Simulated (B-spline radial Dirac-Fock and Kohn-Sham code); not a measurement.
# 3d5/2 emission of Md³⁺

System: mendelevium as Md³⁺, configuration 1s2 2s2 2p6 3s2 3p6 3d10 4s2 4p6 4d10 4f14 5s2 5p6 5d10 5f10 6s2 6p6 7s2 (not the ground configuration).

The run's input, task.json:

```json
{"items": [{
  "Z": 101,
  "q": 3,
  "cfg": [[1, 0, 2], [2, 0, 2], [2, 1, 6], [3, 0, 2], [3, 1, 6], [3, 2, 10], [4, 0, 2], [4, 1, 6], [4, 2, 10], [4, 3, 14], [5, 0, 2], [5, 1, 6], [5, 2, 10], [5, 3, 10], [6, 0, 2], [6, 1, 6], [7, 0, 2]],
  "A": 258,
  "rrms": 5.8921,
  "do": ["binding", "quiet", "decay"],
  "holes": ["K", "L1", "L2", "L3", "M1", "M2", "M3", "M4", "M5", "N1", "N2", "N3", "N4", "N5", "N6", "N7"]
}]}
```

Launch: `python xray_run.py task.json out`

Level of theory: independent-particle radiative and Coulomb Auger rates from relativistic LDA hole-state orbitals, with Dirac-Fock energies; a radial finite-basis atomic code.

```
 line  multipole  energy (eV)  width (meV)  share (%)
  Mζ1         E1       3190.4         7.70       2.49
  Mα2         E1       4001.1         13.3       4.31
  Mα1         E1       4020.1          261       84.4
M5-O3         E1       4333.5         1.93      0.624
M5-P3         E1       4611.7        0.345      0.112
M5-O6         E1       4619.4         1.20      0.388
M5-O7         E1       4621.9         23.5       7.59
```

The listed lines hold 100.0 % of the radiative rate. The radiative width is 0.309 eV in the length form and 0.310 eV in the velocity form; the two differ because the transition energies are not eigenvalue differences of the potential that gave the orbitals.

Values without a named source are computed, but for edge energies of neutral atoms, which are taken from tables.
